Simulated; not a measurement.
Values are calculated unless marked as measured or tabulated.
Species: Pu LX. Configuration: [Ar] 3d10 4s2 4p5 (the NIST ground configuration). Code: a radial shooting solver on a logarithmic mesh with Libxc functionals. Model: Dirac Kohn-Sham, PBE, spin-unpolarised, spherical densities, point nucleus; open shells are shared between the two j in proportion to 2j + 1.

Normalised radial functions P(r) = r R(r) (large component), r in bohr:

| r | 3d5/2 | 4s1/2 |
|---|---|---|
| 0.000534 | 0.0000 | 0.2380 |
| 0.0006788 | 0.0000 | 0.2785 |
| 0.0008561 | 0.0000 | 0.3227 |
| 0.001088 | 0.0001 | 0.3735 |
| 0.001384 | 0.0002 | 0.4288 |
| 0.001745 | 0.0003 | 0.4852 |
| 0.002218 | 0.0006 | 0.5437 |
| 0.00282 | 0.0013 | 0.5982 |
| 0.003556 | 0.0025 | 0.6406 |
| 0.004521 | 0.0048 | 0.6643 |
| 0.005747 | 0.0093 | 0.6549 |
| 0.007306 | 0.0179 | 0.5965 |
| 0.009213 | 0.0334 | 0.4777 |
| 0.01171 | 0.0624 | 0.2770 |
| 0.01489 | 0.1144 | -0.0054 |
| 0.01878 | 0.2009 | -0.3375 |
| 0.02387 | 0.3488 | -0.6876 |
| 0.03035 | 0.5829 | -0.9445 |
| 0.03827 | 0.9148 | -0.9773 |
| 0.04865 | 1.3753 | -0.6694 |
| 0.06185 | 1.9206 | 0.0014 |
| 0.07799 | 2.4329 | 0.8094 |
| 0.09915 | 2.7829 | 1.3857 |
| 0.126 | 2.7714 | 1.2091 |
| 0.159 | 2.3455 | 0.1761 |
| 0.2021 | 1.6014 | -1.2883 |
| 0.2569 | 0.8388 | -2.2163 |
| 0.324 | 0.3270 | -2.0639 |
| 0.4118 | 0.0813 | -1.1924 |
| 0.5236 | 0.0118 | -0.4160 |
| 0.6603 | 0.0010 | -0.0858 |
| 0.8394 | 0.0000 | -0.0083 |

3d5/2: eigenvalue -7018.1 eV, 0 radial nodes, <r> = 0.133 bohr, 90 % of the charge inside 0.205 bohr. 4s1/2: eigenvalue -4388.9 eV, 3 radial nodes at r = 0.0148, 0.0618, 0.164 bohr, <r> = 0.280 bohr, 90 % of the charge inside 0.398 bohr.

Cost: the calculation behind this took 0.13 s of wall time on one thread (processor not recorded).
